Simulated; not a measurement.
Results at the PBE0-D4/def2-TZVP geometry: LUMO energy (ωB97M-V/def2-TZVPP) 1.87 eV; size of the dipole moment (B3LYP/def2-TZVPP) 1.29 D; LUMO energy (B3LYP/def2-TZVPP) 0.05 eV.

(1) Which molecule gave them?
A. `CC[As]([SiH3])N(C)C`
B. `CC[AsH]C`
C. `C[As]([SiH3])C(C)(C)C`
D. `C[As](C)C`

Answers

(1) C. The others give `C[As](C)C`: 2.62, 0.88, 0.87; `CC[AsH]C`: 2.25, 1.04, 0.37; `CC[As]([SiH3])N(C)C`: 1.85, 0.87, -0.13.

B3LYP here is the variant with VWN-RPA as its local correlation; programs differ in this.

Wall-clock times of runs on species here: PBE0-D4/def2-TZVP vibrational analysis (2 runs), 3.1 to 3.4 min each. They ran on 4 threads of Intel Xeon at 2.7 GHz or Intel Xeon at 2.8 GHz. Shared hosts; development build.
